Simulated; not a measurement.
## Nudged elastic band run: C2H4SSe

The input (input.yaml):

```yaml
crystal:
  periodic: [false, false, false]
  atoms:
    - { symbol: C, position_ang: [0.041602, 0.798713, 0.256968] }
    - { symbol: C, position_ang: [-0.392762, -0.399104, -0.52894] }
    - { symbol: S, position_ang: [0.385051, -1.913429, -0.182708] }
    - { symbol: Se, position_ang: [-1.646581, -0.35529, -1.782731] }
    - { symbol: H, position_ang: [-0.116694, 0.63028, 1.335609] }
    - { symbol: H, position_ang: [-0.524539, 1.684386, -0.055133] }
    - { symbol: H, position_ang: [1.118269, 0.987388, 0.108255] }
    - { symbol: H, position_ang: [1.227855, -1.490144, 0.792781] }
basis:
  gaussian: { orbitals: def2-SVP }
hamiltonian:
  xc: pbe0
  dispersion: d4
neb:
  order_check: false
  images: 7
  f_tol: 0.05
  max_iterations: 60
  final_atoms:
    - { symbol: C, position_ang: [0.10846725, 0.80807374, 0.20818509] }
    - { symbol: C, position_ang: [-0.29262305, -0.3853521, -0.60160574] }
    - { symbol: S, position_ang: [0.07555155, -1.95597176, 0.04320641] }
    - { symbol: Se, position_ang: [-1.11551899, -0.28293393, -2.16997917] }
    - { symbol: H, position_ang: [1.20031201, 0.81572921, 0.36732934] }
    - { symbol: H, position_ang: [-0.36886664, 0.77806093, 1.20249173] }
    - { symbol: H, position_ang: [-0.18585432, 1.73200135, -0.30415926] }
    - { symbol: H, position_ang: [0.67073318, -1.56680744, 1.19863261] }
  initial_path:
    images:
      - { positions_ang: [[0.041602, 0.798713, 0.256968], [-0.392762, -0.399104, -0.52894], [0.385051, -1.913429, -0.182708], [-1.646581, -0.35529, -1.782731], [-0.116694, 0.63028, 1.335609], [-0.524539, 1.684386, -0.055133], [1.118269, 0.987388, 0.108255], [1.227855, -1.490144, 0.792781]] }
      - { positions_ang: [[0.04833291, 0.82549404, 0.26106356], [-0.37193499, -0.39510113, -0.47919411], [0.20426328, -1.89861336, 0.0298821], [-1.41233723, -0.37462158, -1.95462194], [0.1694537, 0.69808966, 1.1851036], [-0.57446681, 1.5508289, 0.23817375], [0.83499257, 1.17699854, -0.03487571], [1.19389757, -1.64027507, 0.69856975]] }
      - { positions_ang: [[0.05506382, 0.85227508, 0.26515913], [-0.35110798, -0.39109826, -0.42944823], [0.02347557, -1.88379772, 0.2424722], [-1.17809346, -0.39395317, -2.12651288], [0.45560139, 0.76589932, 1.03459821], [-0.62439462, 1.41727181, 0.5314805], [0.55171614, 1.36660908, -0.17800643], [1.15994014, -1.79040615, 0.60435851]] }
      - { positions_ang: [[0.06179473, 0.87905612, 0.26925469], [-0.33028096, -0.38709539, -0.37970234], [-0.15731215, -1.86898207, 0.45506229], [-0.94384969, -0.41328475, -2.29840382], [0.74174909, 0.83370898, 0.88409281], [-0.67432244, 1.28371471, 0.82478725], [0.26843972, 1.55621962, -0.32113714], [1.12598271, -1.94053722, 0.51014726]] }
      - { positions_ang: [[0.06852564, 0.90583716, 0.27335025], [-0.30945395, -0.38309252, -0.32995646], [-0.33809986, -1.85416643, 0.66765239], [-0.70960592, -0.43261633, -2.47029476], [1.02789678, 0.90151864, 0.73358742], [-0.72425025, 1.15015761, 1.118094], [-0.01483671, 1.74583015, -0.46426785], [1.09202528, -2.09066829, 0.41593601]] }
      - { positions_ang: [[0.07851104, 0.88139631, 0.25705896], [-0.30524623, -0.38365741, -0.39786878], [-0.23468701, -1.87961776, 0.5115409], [-0.81108419, -0.39519573, -2.39521586], [1.07100059, 0.88007128, 0.6420229], [-0.63540434, 1.05713344, 1.13919343], [-0.05759111, 1.74237295, -0.4242407], [0.98670225, -1.95970308, 0.61161016]] }
      - { positions_ang: [[0.08849645, 0.85695545, 0.24076767], [-0.3010385, -0.38422231, -0.4657811], [-0.13127416, -1.90506909, 0.3554294], [-0.91256245, -0.35777513, -2.32013697], [1.1141044, 0.85862392, 0.55045838], [-0.54655844, 0.96410927, 1.16029286], [-0.10034552, 1.73891575, -0.38421356], [0.88137923, -1.82873787, 0.80728431]] }
      - { positions_ang: [[0.09848185, 0.8325146, 0.22447638], [-0.29683078, -0.38478721, -0.53369342], [-0.0278613, -1.93052043, 0.1993179], [-1.01404072, -0.32035453, -2.24505807], [1.15720821, 0.83717656, 0.45889386], [-0.45771254, 0.8710851, 1.18139229], [-0.14309992, 1.73545855, -0.34418641], [0.7760562, -1.69777265, 1.00295846]] }
      - { positions_ang: [[0.10846725, 0.80807374, 0.20818509], [-0.29262305, -0.3853521, -0.60160574], [0.07555155, -1.95597176, 0.04320641], [-1.11551899, -0.28293393, -2.16997917], [1.20031201, 0.81572921, 0.36732934], [-0.36886664, 0.77806093, 1.20249173], [-0.18585432, 1.73200135, -0.30415926], [0.67073318, -1.56680744, 1.19863261]] }
```

Launched with:

```bash
$ dft run input.yaml --threads 2 --pin off --max-ram 3072MiB --backend cpu --events-out ev --progress --plain --runs-dir out
```

Output, in part (warnings, iteration lines, the closing report on the highest movable image, with atoms numbered from 0):

```
NEB end point (image 0): max|allowed force component| = 4.667e-3 eV/Å (the criterion of neb.relax_end_points is 1.000e-2)
NEB end point (image 8): max|allowed force component| = 8.717e-3 eV/Å (the criterion of neb.relax_end_points is 1.000e-2)
NEB iter   1: max|band force component| = 1.391e1 eV/Å  barrier→ = 5.3190 eV  barrier← = 5.3190 eV  Δτ_max = 0.2000 Å  (250 SCF iters)
NEB iter   2: max|band force component| = 3.706e0 eV/Å  barrier→ = 0.7320 eV  barrier← = 0.7320 eV  Δτ_max = 0.2000 Å  (234 SCF iters)
NEB iter   3: max|band force component| = 4.338e0 eV/Å  barrier→ = 0.7301 eV  barrier← = 0.7301 eV  Δτ_max = 0.1005 Å  (234 SCF iters)
NEB iter   4: max|band force component| = 8.674e-1 eV/Å  barrier→ = 0.4746 eV  barrier← = 0.4746 eV  Δτ_max = 0.1942 Å  (222 SCF iters)
NEB iter   5: max|band force component| = 7.735e-1 eV/Å  barrier→ = 0.3256 eV  barrier← = 0.3255 eV  Δτ_max = 0.1951 Å  (223 SCF iters)
NEB iter   6: max|band force component| = 1.050e0 eV/Å  barrier→ = 0.1826 eV  barrier← = 0.1825 eV  Δτ_max = 0.1953 Å  (221 SCF iters)
NEB iter   7: max|band force component| = 1.241e0 eV/Å  barrier→ = 0.1386 eV  barrier← = 0.1386 eV  Δτ_max = 0.2000 Å  (219 SCF iters)
NEB iter   8: max|band force component| = 8.083e-1 eV/Å  barrier→ = 0.1502 eV  barrier← = 0.1502 eV  Δτ_max = 0.1920 Å  (212 SCF iters)
NEB iter   9: max|band force component| = 4.629e-1 eV/Å  barrier→ = 0.1217 eV  barrier← = 0.1217 eV  CI = image 3  Δτ_max = 0.1977 Å  (220 SCF iters)
NEB iter  10: max|band force component| = 3.321e-1 eV/Å  barrier→ = 0.0612 eV  barrier← = 0.0612 eV  CI = image 3  Δτ_max = 0.1924 Å  (204 SCF iters)
NEB iter  11: max|band force component| = 1.277e0 eV/Å  barrier→ = 0.2111 eV  barrier← = 0.2111 eV  CI = image 3  Δτ_max = 0.1005 Å  (220 SCF iters)
NEB iter  12: max|band force component| = 4.922e-1 eV/Å  barrier→ = 0.0629 eV  barrier← = 0.0629 eV  CI = image 3  Δτ_max = 0.1209 Å  (211 SCF iters)
NEB iter  13: max|band force component| = 1.181e0 eV/Å  barrier→ = 0.0986 eV  barrier← = 0.0986 eV  CI = image 4  Δτ_max = 0.0608 Å  (221 SCF iters)
NEB iter  14: max|band force component| = 2.208e-1 eV/Å  barrier→ = 0.0536 eV  barrier← = 0.0536 eV  CI = image 4  Δτ_max = 0.0235 Å  (187 SCF iters)
NEB iter  15: max|band force component| = 3.898e-2 eV/Å  barrier→ = 0.0523 eV  barrier← = 0.0523 eV  CI = image 4  Δτ_max = 0.0000 Å  (391 SCF iters)
Total energy: -78296.82985897 eV, -2877.3554258198 hartree
Atom 0 at     0.081363     0.804314     0.239494 Å, force    -0.018858    -0.003031     0.017037 eV/Å
Atom 1 at    -0.344012    -0.405011    -0.541997 Å, force     0.036002    -0.016688     0.019799 eV/Å
Atom 2 at     0.246619    -1.963577    -0.067209 Å, force    -0.024014     0.008191    -0.039435 eV/Å
Atom 3 at    -1.434155    -0.309706    -1.941915 Å, force    -0.019393     0.004498    -0.015723 eV/Å
Atom 4 at     0.749674     0.573854     1.081073 Å, force     0.006237    -0.001257    -0.006328 eV/Å
Atom 5 at    -0.812519     1.315719     0.627761 Å, force     0.005445     0.004916    -0.007946 eV/Å
Atom 6 at     0.585364     1.515317    -0.432467 Å, force    -0.002735    -0.006778    -0.002740 eV/Å
Atom 7 at     1.019867    -1.588111     0.979360 Å, force     0.017316     0.010148     0.035337 eV/Å
Dipole moment:     0.422238     0.158626     0.574740 e Å
```

The forces met the threshold. A vibrational analysis at the climbing image gives one clearly imaginary mode, 145i cm⁻¹: a first-order saddle point.

Final band (atoms are numbered from 1 in the order of the input):

| image | path coordinate (Å) | energy (kJ/mol) | dihedral H6–C1–C2–Se4 (°) |
| --- | --- | --- | --- |
| 0 | 0.00 | 0.0 | 0 |
| 1 | 0.40 | 0.7 | 14 |
| 2 | 0.80 | 2.3 | 29 |
| 3 | 1.20 | 4.2 | 43 |
| 4 | 1.60 | 5.0 | 58 |
| 5 | 2.01 | 4.2 | 73 |
| 6 | 2.42 | 2.4 | 89 |
| 7 | 2.83 | 0.6 | 105 |
| 8 | 3.24 | 0.0 | 121 |

The run took 4.7 min on 2 threads of Intel(R) Xeon(R) Platinum 8259CL CPU @ 2.50GHz (Skylake/Cascade Lake) (shared host), peak memory 0.25 GiB.
